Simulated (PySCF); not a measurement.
# Steps of a relaxation of Yb(HCOO)3

Yb(HCOO)3 (singlet in the valence; each metal's 4f electrons, 13 of them, lie in its core potential, out of spins and levels). PySCF 2.14.0, RKS PBE, Yb lcecp-1-SVP with ECP59, O def2-SVP, C def2-SVP, H def2-SVP; non-relativistic Hamiltonian with scalar-relativistic core potentials where named; density fitting; no spin-orbit coupling. Origin of the start: displaced along the imaginary mode. Columns: position (Å) and force (eV/Å). Energies are counted from the last step; some of the 5 steps are shown. Forces carry noise of the integration grid, about 0.01 to 0.03 eV/Å.

Run from Python with OMP_NUM_THREADS=4. Where DIIS fails, smearing, a level shift and second-order steps follow.
It took 70 s on 4 threads of Arm Neoverse V1, with other jobs on the host, from the converged density of the start.

```xyz
13
step 0  E = 0.133 eV
Yb    0.0000    0.0000    0.0000     0.00    0.00    0.00
O     2.0039    0.2500    1.1119     0.39   -0.34   -1.53
O     2.0039   -0.2500   -1.1119     0.39    0.34    1.53
C     2.6300    0.0000    0.0000    -0.87    0.00    0.00
H     3.7492    0.0000    0.0000    -0.05    0.00    0.00
O    -1.2185    1.6104    1.1119     0.10    0.51   -1.52
O    -0.7854    1.8604   -1.1119    -0.49    0.18    1.51
C    -1.3150    2.2776    0.0000     0.43   -0.75    0.00
H    -1.8746    3.2469    0.0000     0.03   -0.05    0.00
O    -0.7854   -1.8604    1.1119    -0.49   -0.18   -1.51
O    -1.2185   -1.6104   -1.1119     0.10   -0.51    1.52
C    -1.3150   -2.2776    0.0000     0.43    0.75    0.00
H    -1.8746   -3.2469    0.0000     0.03    0.05    0.00
```

```xyz
13
step 1  E = 0.015 eV
Yb    0.0000    0.0000    0.0000     0.00    0.00    0.00
O     2.0108    0.2456    1.0800    -0.35    0.10    0.42
O     2.0108   -0.2456   -1.0800    -0.35   -0.10   -0.42
C     2.6277    0.0000    0.0000     0.57    0.00    0.00
H     3.7466    0.0000    0.0000     0.04    0.00    0.00
O    -1.2182    1.6186    1.0800     0.10   -0.35    0.43
O    -0.7927    1.8642   -1.0800     0.26   -0.25   -0.44
C    -1.3138    2.2757    0.0000    -0.29    0.50    0.00
H    -1.8733    3.2446    0.0000    -0.02    0.04    0.00
O    -0.7927   -1.8642    1.0800     0.26    0.25    0.44
O    -1.2182   -1.6186   -1.0800     0.10    0.35   -0.43
C    -1.3138   -2.2757    0.0000    -0.29   -0.50    0.00
H    -1.8733   -3.2446    0.0000    -0.02   -0.04    0.00
```

```xyz
13
step 3  E = 0.000 eV
Yb    0.0000    0.0000    0.0000     0.00    0.00    0.00
O     2.0041    0.2464    1.0844    -0.01    0.00   -0.02
O     2.0041   -0.2464   -1.0844    -0.01    0.00    0.02
C     2.6303    0.0000    0.0000    -0.01    0.00    0.00
H     3.7495    0.0000    0.0000     0.00    0.00    0.00
O    -1.2155    1.6124    1.0844     0.01   -0.01   -0.01
O    -0.7887    1.8588   -1.0844     0.01   -0.01    0.00
C    -1.3151    2.2779    0.0000     0.00   -0.01    0.00
H    -1.8747    3.2471    0.0000     0.00    0.00    0.00
O    -0.7887   -1.8588    1.0844     0.01    0.01    0.00
O    -1.2155   -1.6124   -1.0844     0.01    0.01    0.01
C    -1.3151   -2.2779    0.0000     0.00    0.01    0.00
H    -1.8747   -3.2471    0.0000     0.00    0.00    0.00
```

Q: Where does the relaxation end?

A: It converges at step 4 in D3:
```xyz
13
step 4  E = 0
Yb    0.0000    0.0000    0.0000
O     2.0026    0.2464    1.0841
O     2.0026   -0.2464   -1.0841
C     2.6289    0.0000    0.0000
H     3.7481    0.0000    0.0000
O    -1.2147    1.6111    1.0841
O    -0.7879    1.8575   -1.0841
C    -1.3145    2.2767    0.0000
H    -1.8741    3.2460    0.0000
O    -0.7879   -1.8575    1.0841
O    -1.2147   -1.6111   -1.0841
C    -1.3145   -2.2767    0.0000
H    -1.8741   -3.2460    0.0000
```

Q: How did the contacts change?

A: 
```json
{"contact": "Yb1–O2 (HCOO)", "start (Å)": "2.305", "end (Å)": "2.291"}
{"contact": "Yb1–O6 (HCOO)", "start (Å)": "2.305", "end (Å)": "2.291"}
{"contact": "Yb1–O11 (HCOO)", "start (Å)": "2.305", "end (Å)": "2.291"}
{"contact": "Yb1–O7 (HCOO)", "start (Å)": "2.305", "end (Å)": "2.291"}
{"contact": "Yb1–O10 (HCOO)", "start (Å)": "2.305", "end (Å)": "2.291"}
```


An lcecp potential fixes the number of 4f electrons, so in runs with it no electron can move into or out of that shell.
